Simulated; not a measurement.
Stepwise reaction of `CO[Si](Cl)(Cl)Cl` with hydrogen, as a gas-phase model of exchange steps in deposition or etching. ΔE in kJ/mol; ΔG adds harmonic PBE0-D4 terms to CCSD(T)/CBS, at 1 bar.

Isolated molecules relaxed with PBE0-D4/def2-TZVP; ΔE leaves out vibrations. CCSD(T)/CBS adds triple-zeta CCSD(T) − MP2 to the extrapolated MP2 energy (def2 sets, frozen cores). This one scheme is used for every species. Functionals use def2-TZVPP. B3LYP here is the variant with VWN-RPA as its local correlation; programs differ in this. One conformer a species, not always the lowest.

```csv
step,reaction,PBE-D4,B3LYP-D4,ωB97M-V,CCSD(T)/CBS,ΔG(500 K)
1,`CO[Si](Cl)(Cl)Cl` + H₂ → `CO[SiH](Cl)Cl` + HCl,74.4,72.7,74.8,73.0,66.3
2,`CO[SiH](Cl)Cl` + H₂ → `CO[SiH2]Cl` + HCl,90.2,88.5,90.5,88.9,81.8
```

**Question.** Give the row of step 3, `CO[SiH2]Cl` + H₂ → `CO[SiH3]` + HCl. (Best estimate.)

**Answer.** Computed: 
```csv
step,reaction,PBE-D4,B3LYP-D4,ωB97M-V,CCSD(T)/CBS,ΔG(500 K)
3,`CO[SiH2]Cl` + H₂ → `CO[SiH3]` + HCl,93.7,92.5,94.6,94.0,86.1
```

**Question.** By hand: ΔE of the 3 steps together at CCSD(T)/CBS.

**Answer.** (73.0) + (88.9) + (94.0) = 255.9 kJ/mol, or 85.3 kJ/mol a step.

In ΔE each step is higher than the one before. All are uphill at CCSD(T)/CBS. ΔG lies between 66.3 and 86.1 kJ/mol a step. PBE-D4 differs from CCSD(T)/CBS by -0.3 to 1.4 kJ/mol a step. Isolated molecules leave out the surface, adducts and barriers. Largest T1 diagnostic: 0.011.

Wall times of runs on species here (2 to 9 atoms): PBE-D4/def2-TZVPP single point (6 runs), 0.1 to 3.2 s each; B3LYP-D4/def2-TZVPP single point (6 runs), 0.1 to 7.5 s each; PBE0-D4/def2-TZVP relaxation (6 runs), 0.15 to 55 s each; PBE0-D4/def2-TZVP vibrational analysis (6 runs), 0.15 s to 3.6 min each. They ran on 2 to 4 threads of Arm Neoverse V1 (where recorded). Some hosts were shared, so the times are rough. The program was a development build.
